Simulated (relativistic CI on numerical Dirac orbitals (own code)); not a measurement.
Line list: Electric-dipole lines, Ds¹⁰⁴⁺

Computed by Dirac-Coulomb-Breit CI, separate exchange-only KLI orbitals for each configuration, model QED (radiative potential, 1s self-energy scaled to tabulated hydrogen-like ionisation energies), unscaled Slater integrals (own radial code, finite nucleus).

Configurations in the expansion (outside the closed core 1s2): 2s2.2p2, 2s.2p3, 2p4, 2s2.2p.3s, 2s2.2p.3p, 2s2.2p.3d, 2p3.3s, 2p3.3p, 2s.2p2.3s, 2p3.3d, 2s.2p2.3p, 2s2.2p.4s, 2s2.2p.4p, 2s2.3s2, 2s.2p2.3d, 2s2.2p.4d, 2s2.2p.4f, 2s2.3s.3p, 2s2.3s.3d, 2s2.2p.5s, 2s2.3p2, 2s2.2p.5p, 2s2.2p.5d, 2s2.2p.5f, 2s2.2p.5g, 2s2.3p.3d, 2s2.3d2, 2s.2p.3s2, 2s.2p2.4s, 2s.2p2.4p, 2s.2p.3s.3p, 2s.2p2.4d, 2s.2p2.4f, 2s.2p.3s.3d, 2s.2p.3p2, 2s.2p.3p.3d. Levels of other configurations are missing.

```
λ vac (nm)                 Lower                  Upper   A (s⁻¹)        gf  Branching (%)
   0.03829      2s2.2p2 1D_2 [3]   2s2.2p.3d 3F°_3 [98]  8.85e+15  1.36e+00           94.7
   0.03845      2s.2p3 3P°_2 [4]   2s.2p2.3d 3P_1 [122]  1.06e+16  7.03e-01           89.3
   0.03847      2s.2p3 3P°_2 [4]   2s.2p2.3d 3D_2 [119]  9.54e+15  1.06e+00           84.7
   0.03848      2s.2p3 1P°_1 [5]   2s.2p2.3d 3F_2 [130]  1.14e+16  1.27e+00           87.3
   0.03849      2s.2p3 3P°_2 [4]   2s.2p2.3d 3D_3 [118]  9.79e+15  1.52e+00           91.8
   0.03849      2s2.2p2 3P_0 [1]   2s2.2p.3d 3D°_1 [31]  1.18e+16  7.84e-01           89.2
   0.04189      2s2.2p2 1D_2 [3]   2s.2p2.3p 3D°_3 [58]  3.47e+15  6.39e-01           99.3
   0.05437      2s.2p3 3D°_3 [9]   2s.2p2.3d 3F_4 [161]  2.39e+15  9.53e-01           75.2
   0.05449      2s2.2p2 3P_2 [6]  2s2.2p.3d 3D°_3 [135]  1.28e+16  3.99e+00           99.8
   0.05454      2s2.2p2 3P_2 [6]  2s2.2p.3d 1D°_2 [134]  5.67e+15  1.26e+00           99.5
   0.05465      2s.2p3 5S°_2 [8]   2s.2p2.3d 3F_3 [144]  9.66e+15  3.03e+00           92.4
   0.05467      2s.2p3 3D°_3 [9]   2s.2p2.3d 3F_4 [150]  1.01e+16  4.06e+00           98.9
   0.05467      2s.2p3 3D°_3 [9]   2s.2p2.3d 3D_3 [149]  5.88e+15  1.84e+00           73.1
   0.05468      2s2.2p2 3P_1 [2]   2s2.2p.3d 3P°_2 [37]  7.12e+15  1.60e+00           89.8
   0.05470      2s2.2p2 1D_2 [3]   2s2.2p.3d 3F°_3 [36]  7.89e+15  2.48e+00           99.9
   0.05471      2s2.2p2 1S_0 [7]  2s2.2p.3d 1P°_1 [136]  7.95e+15  1.07e+00           90.9
   0.05474     2s.2p3 3P°_1 [13]   2s.2p2.3d 3D_2 [168]  6.11e+15  1.37e+00           69.0
   0.05474     2s.2p3 3S°_1 [12]   2s.2p2.3d 3P_2 [167]  9.25e+15  2.08e+00           76.5
   0.05475     2s.2p3 1D°_2 [11]   2s.2p2.3d 1F_3 [165]  1.02e+16  3.22e+00           88.9
   0.05477      2s.2p3 3P°_2 [4]    2s.2p2.3d 3D_3 [38]  7.90e+15  2.49e+00           99.9
   0.05488         2p4 3P_2 [14]     2p3.3d 3D°_3 [177]  1.27e+16  4.02e+00           93.1
   0.05493         2p4 3P_2 [14]     2p3.3d 3D°_2 [176]  5.62e+15  1.27e+00           85.8
   0.05510      2s.2p3 1P°_1 [5]    2s.2p2.3d 3D_2 [39]  7.09e+15  1.61e+00           88.0
   0.11297      2s2.2p2 3P_2 [6]      2s.2p3 1P°_1 [25]  1.29e+15  7.42e-01           71.6
   0.11326      2s.2p3 3P°_2 [4]          2p4 3P_2 [14]  7.54e+14  7.25e-01           51.1
   0.11359      2s2.2p2 3P_1 [2]      2s.2p3 3S°_1 [12]  1.39e+15  8.05e-01           92.8
   0.11372      2s2.2p2 1D_2 [3]      2s.2p3 1D°_2 [11]  1.39e+15  1.34e+00           91.9
   0.11408      2s2.2p2 3P_0 [1]       2s.2p3 1P°_1 [5]  1.00e+15  5.86e-01          100.0
   0.11443     2s.2p3 1D°_2 [11]          2p4 1D_2 [27]  1.37e+15  1.34e+00           60.7
   0.11497      2s.2p3 1P°_1 [5]          2p4 3P_2 [14]  7.22e+14  7.15e-01           48.9
   0.15258   2s2.2p.3p 3D_2 [28]   2s2.2p.4d 3F°_3 [73]  8.31e+14  2.03e+00           23.8
   0.15417  2s2.2p.3d 3F°_2 [30]    2s2.2p.4f 3G_3 [74]  1.67e+15  4.17e+00           91.9
   0.15442   2s.2p2.3d 3D_1 [34]   2s.2p2.4f 3F°_2 [89]  1.52e+15  2.72e+00           82.6
   0.15449   2s.2p2.3d 3D_2 [35]   2s.2p2.4f 3F°_3 [88]  1.67e+15  4.19e+00           91.7
   0.15466  2s2.2p.3d 3D°_1 [31]    2s2.2p.4f 3F_2 [75]  1.50e+15  2.69e+00           79.6
   0.16470   2s.2p2.3d 3D_3 [38]   2s.2p2.4f 3F°_4 [90]  1.66e+15  6.09e+00           95.2
   0.16471  2s2.2p.3d 3P°_2 [37]    2s2.2p.4f 3D_3 [79]  1.57e+15  4.48e+00           90.0
   0.16471  2s2.2p.3d 3F°_3 [36]    2s2.2p.4f 3G_4 [78]  1.66e+15  6.07e+00           95.1
   0.16517   2s.2p2.3d 3D_2 [39]   2s.2p2.4f 3F°_3 [91]  1.59e+15  4.55e+00           90.6
   0.35081  2s2.2p.4d 3F°_3 [73]   2s2.2p.5f 3G_4 [171]  2.92e+14  4.86e+00           19.6
   0.35285   2s2.2p.4f 3G_3 [74]  2s2.2p.5g 3H°_4 [169]  5.14e+14  8.64e+00           93.6
   0.35297   2s2.2p.4f 3F_2 [75]  2s2.2p.5g 3G°_3 [170]  4.90e+14  6.41e+00           89.1
   0.36161   2s2.2p.4f 3G_4 [78]  2s2.2p.5g 3H°_5 [173]  5.16e+14  1.11e+01           96.9
   0.36163   2s2.2p.4f 3D_3 [79]  2s2.2p.5g 3F°_4 [174]  5.02e+14  8.85e+00           94.2
   0.38841  2s2.2p.3s 3P°_1 [17]    2s2.2p.3p 3D_2 [28]  1.21e+14  1.37e+00           77.3
```

Terms are leading LS components. Brackets give the number of a level in order of energy, since labels repeat. The list gives strong lines, with weight on those to low levels, without lines whose two gauges differ by over a factor of 2.5, among the lowest 198 of 791 levels, so that lines to higher ones, which can be the strongest, are missing. Levels whose partners in the same complex of configurations lie outside the list can be far off, and so can their lines. Rates are taken at the computed energies, electric ones in the length gauge.

At this charge energies of transitions that change n are usually good to better than 1 %, and those within a shell (Δn = 0) to a few per cent.

(1) From the table, what is the radiative lifetime of 2p4 3P_2?

## Answers

(1) The listed rates from this level add up to about 1.48e+15 s⁻¹, 100 % of its decay; with all channels τ = 6.77e-16 s.

LS names give the leading component of a level, which can be under half, so a name can repeat, a term be missing and a line seem to break the LS rules.

The run behind this took 3.6 s of wall time on one thread (processor not recorded).
